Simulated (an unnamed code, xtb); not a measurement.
# BFH6OSi2: which of two isomers lies lower

We compare I, `FB([SiH3])O[SiH3]`, a singlet, with II, `BO[Si@H](F)[SiH3]`, a singlet. Both are isolated molecules in the gas phase, relaxed with B3LYP-D3(BJ)/def2-SVP; the shapes shown needn't be the lowest conformers.

I (Å):

| atom | x (Å) | y (Å) | z (Å) |
| --- | --- | --- | --- |
| B | -0.2861 | 0.2872 | -0.2719 |
| F | -0.3388 | 1.5586 | -0.7011 |
| O | -1.3415 | -0.5138 | -0.5111 |
| Si | 1.3732 | -0.3748 | 0.7058 |
| Si | -2.8259 | -0.2647 | -1.2883 |
| H | 1.2022 | -1.7798 | 1.1773 |
| H | 2.5597 | -0.3189 | -0.2027 |
| H | 1.6660 | 0.4950 | 1.8857 |
| H | -3.5938 | 0.7915 | -0.5763 |
| H | -3.5479 | -1.5593 | -1.2255 |
| H | -2.5919 | 0.1290 | -2.7033 |

II (Å):

```yaml
atoms:
  - { symbol: B, position_ang: [-0.7989, -1.8804, -2.1528] }
  - { symbol: F, position_ang: [-4.2064, -2.1142, -0.6410] }
  - { symbol: O, position_ang: [-1.7996, -2.6169, -1.6230] }
  - { symbol: Si, position_ang: [-2.6881, -2.4991, -0.2032] }
  - { symbol: Si, position_ang: [-1.8806, -0.8046, 1.2114] }
  - { symbol: H, position_ang: [-0.3682, -2.1912, -3.2364] }
  - { symbol: H, position_ang: [-0.3493, -0.9349, -1.5372] }
  - { symbol: H, position_ang: [-2.7259, -3.8591, 0.3877] }
  - { symbol: H, position_ang: [-0.4580, -1.0766, 1.5666] }
  - { symbol: H, position_ang: [-1.9904, 0.5207, 0.5402] }
  - { symbol: H, position_ang: [-2.7032, -0.8011, 2.4562] }
```

Runs give these differences E(II) − E(I): GFN2-xTB −6.58 kcal/mol; HF/STO-3G +22.56 kcal/mol (at GFN2-xTB geometries); r2SCAN-D4/def2-SVP +6.83 kcal/mol (at GFN2-xTB geometries).

Problem. Estimate which is lower in electronic energy at CCSD(T)/def2-SVP + ΔMP2/def2-TZVPP, and by roughly how much.

Solution. Too close to call at this level: CCSD(T)/def2-SVP + ΔMP2/def2-TZVPP gives E(II) − E(I) = −0.35 kcal/mol.

Level by level:

```
                             level               geometry  E(II) − E(I) (kcal/mol)  departure from the last row (kcal/mol)  job, with rough time for the two
                          GFN2-xTB               GFN2-xTB                     −6.58                                   −6.22                      optimisation
                         HF/STO-3G               GFN2-xTB                    +22.56                                  +22.91              single point, 0.56 s
                r2SCAN-D4/def2-SVP               GFN2-xTB                     +6.83                                   +7.19               single point, 3.5 s
             B3LYP-D3(BJ)/def2-SVP  B3LYP-D3(BJ)/def2-SVP                     +5.37                                   +5.73             optimisation, 2.6 min
                       HF/def2-SVP  B3LYP-D3(BJ)/def2-SVP                     +5.82                                   +6.18           part of the CCSD(T) run
                      MP2/def2-SVP  B3LYP-D3(BJ)/def2-SVP                     +5.56                                   +5.91           part of the CCSD(T) run
                  CCSD(T)/def2-SVP  B3LYP-D3(BJ)/def2-SVP                     +6.34                                   +6.70                      single point
CCSD(T)/def2-SVP + ΔMP2/def2-TZVPP  B3LYP-D3(BJ)/def2-SVP                     −0.35                                                        single point, 33 s
```

As drawn, II has 1 F–Si, 1 Si–Si, 2 B–H in place of 1 B–F, 1 B–Si, 2 Si–H.

The largest departure from CCSD(T)/def2-SVP + ΔMP2/def2-TZVPP is that of HF/STO-3G, 22.91 kcal/mol. The last row adds to CCSD(T) the change of the MP2 difference between the two basis sets, here −6.70 kcal/mol, a large step that makes the value less sure.

With harmonic frequencies from B3LYP-D3(BJ)/def2-SVP (ideal gas, rigid rotor, one conformer each, 400 K, 1 atm): on the last row, ΔE + ΔZPE = +0.60 kcal/mol. A mode under 50 cm⁻¹ makes harmonic enthalpies and free energies unreliable, so none is given.

The correlated steps freeze 13 core orbitals. Programs: unnamed code, xtb 6.7.1; the last row on 2 threads of Intel(R) Xeon(R) Platinum 8259CL CPU @ 2.50GHz (Skylake/Cascade Lake) on a shared host.
